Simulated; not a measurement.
Results of a calculation; reference values are marked as such.
Correlation energies from several functionals, in hartree. Species: F2+ [He] 2s2 2p3; Hg2+ [Xe] 4f14 5d10; Bi4+ [Xe] 4f14 5d10 6s1. Code: a radial shooting solver on a logarithmic mesh with Libxc functionals. Model: non-relativistic Kohn-Sham, r2SCAN, spin-polarised, spherical densities, point nucleus; meta-GGA in the generalised Kohn-Sham scheme. Every spin shell is full or empty, so the densities are truly spherical. Functionals are evaluated on that one density, not self-consistently.

functional,F2+,Hg2+,Bi4+
PW92,-0.48664,-8.2446,-8.4693
PZ,-0.47847,-8.2510,-8.4764
Chachiyo,-0.47062,-8.1552,-8.3802
LYP,-0.21790,-4.2866,-4.3756
AM05,-0.43501,-7.7733,-7.9920
TPSS,-0.20003,-4.8590,-4.9799
r2SCAN,-0.19706,-4.8878,-5.0049
Tao-Mo,-0.16811,-4.7536,-4.8755

Time and hardware: 3 timed runs behind this took 0.14 to 0.39 s of wall time each, on one thread (processor not recorded).
